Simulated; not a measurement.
C$_{2}$H$_{6}$AlNOSi, SMILES `C=N[SiH]1[CH2][Al]1[OH]`. The species carries charge 0 and has multiplicity 1. Geometry: relaxed with PBE0-D4/def2-TZVP. It is one conformer, not always the lowest.

```xyz
12

C     0.185   -2.541    0.612
N     0.291   -1.996   -0.518
Si   -0.201   -0.373   -0.904
C    -0.929    0.835    0.402
Al    0.530    1.785   -0.455
O     1.293    3.290   -0.392
H    -0.256   -2.055    1.497
H     0.539   -3.567    0.764
H    -1.100   -0.472   -2.085
H    -1.999    0.973    0.551
H    -0.460    0.622    1.380
H     2.105    3.500   -0.851
```

**Question.** What is the dipole moment at PBE/def2-TZVPP? (Best estimate.)

**Answer.** The calculation gave: 1.43 D, with components (0.69, 0.81, 0.96) D in this frame, pointing from negative to positive charge.

**Question.** And with r2SCAN, B3LYP, ωB97M-V? (Estimate.)

**Answer.** The program gave: r2SCAN 1.49 D, B3LYP 1.40 D, ωB97M-V 1.45 D.

**Question.** Give the Mulliken charges with PBE, r2SCAN, ωB97M-V in def2-TZVPP. (Estimate.)

**Answer.** The calculation gave: 
```csv
atom,PBE,r2SCAN,ωB97M-V
C1,-0.09,0.01,-0.08
N2,-0.22,-0.33,-0.29
Si3,0.18,0.23,0.25
C4,-0.34,-0.41,-0.46
Al5,0.33,0.50,0.40
O6,-0.33,-0.41,-0.36
H7,0.06,0.05,0.08
H8,0.09,0.07,0.11
H9,-0.07,-0.09,-0.04
H10,0.09,0.08,0.11
H11,0.10,0.09,0.12
H12,0.18,0.20,0.17
```

B3LYP here is the variant with VWN-RPA as its local correlation; programs differ in this.

Wall times of runs on this molecule (12 atoms): PBE0-D4/def2-TZVPP single point, 4.3 s; wB97M-V/def2-TZVPP single point, 17 s; PBE0-D4/def2-TZVP relaxation, 65 s. They ran on 4 threads of Arm Neoverse V1. The hosts were shared with other jobs. The program was a development build.
